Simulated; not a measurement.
The numbers below are computed, except where a source is named.
Species: Sr II. Configuration: [Kr] 5s1. Code: a radial shooting solver on a logarithmic mesh with Libxc functionals. Model: Dirac Kohn-Sham, PBEsol, spin-unpolarised, spherical densities, point nucleus; speed of light set to 102.777 atomic units (0.75 times the physical value, a model run).

Radial electron density D(r) = 4 pi r^2 rho(r):

r (bohr),D(r) (e/bohr)
0.003147,5.252
0.004198,8.280
0.005599,12.71
0.007527,19.03
0.01004,26.87
0.01339,35.66
0.018,43.84
0.02401,48.36
0.03203,47.58
0.04271,42.93
0.05743,40.35
0.0766,45.89
0.1022,55.67
0.1374,56.06
0.1832,42.81
0.2443,33.28
0.3259,38.45
0.4381,40.26
0.5844,26.26
0.7794,12.05
1.048,7.920
1.398,6.730
1.864,3.699
2.486,1.289
3.343,0.4899
4.458,0.2484
5.946,0.07323
7.995,0.008196
10.66,0.0002925

D(r) has 3 maxima, at r = 0.0266, 0.120, 0.395 bohr, and minima at 0.0552, 0.250 bohr, inside which lie 2.07, 11.02 electrons.

Timing: the calculation behind this took 0.12 s of wall time on one thread (processor not recorded).
